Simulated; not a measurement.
Polarisability of the dubnium ion Db3+, [Rn] 5f14 6d2, at imaginary frequency. Method: scalar-relativistic Kohn-Sham, LDA (Slater exchange, Perdew-Wang correlation), spin-polarised, spherical densities, finite nucleus; open shells are filled with parallel spins first (spin-orbit coupling, left out, can overturn this in heavy ions); Fermi nuclear charge, rms radius 5.96 fm (estimated from 0.836 A^(1/3) + 0.57 fm); computed with a radial shooting solver on a logarithmic mesh with Libxc functionals. Response by self-consistent Sternheimer equations with the Hartree and adiabatic LDA kernel, the relativistic mass of each level held fixed and spin-orbit coupling left out.

| w (hartree) | alpha1(iw) (bohr^3) |
|---|---|
| 0.00266 | 10.30 |
| 0.0143 | 10.29 |
| 0.0360 | 10.25 |
| 0.0697 | 10.10 |
| 0.118 | 9.758 |
| 0.186 | 9.138 |
| 0.280 | 8.226 |
| 0.413 | 7.112 |
| 0.605 | 5.903 |
| 0.892 | 4.656 |
| 1.35 | 3.411 |
| 2.12 | 2.235 |
| 3.59 | 1.238 |
| 6.94 | 0.5139 |
| 17.5 | 0.1199 |

Static values: alpha1 = 10.30 bohr^3 (1.527 angstrom^3; uncoupled 16.28). C6 = 66.38, triple-dipole C9 = 431.0 atomic units. One-pole (London) frequency 4 C6 / (3 alpha1^2) = 0.834 hartree, against 1.040 for minus the highest occupied eigenvalue.

The calculation behind this took 2 s on one thread (processor not recorded).
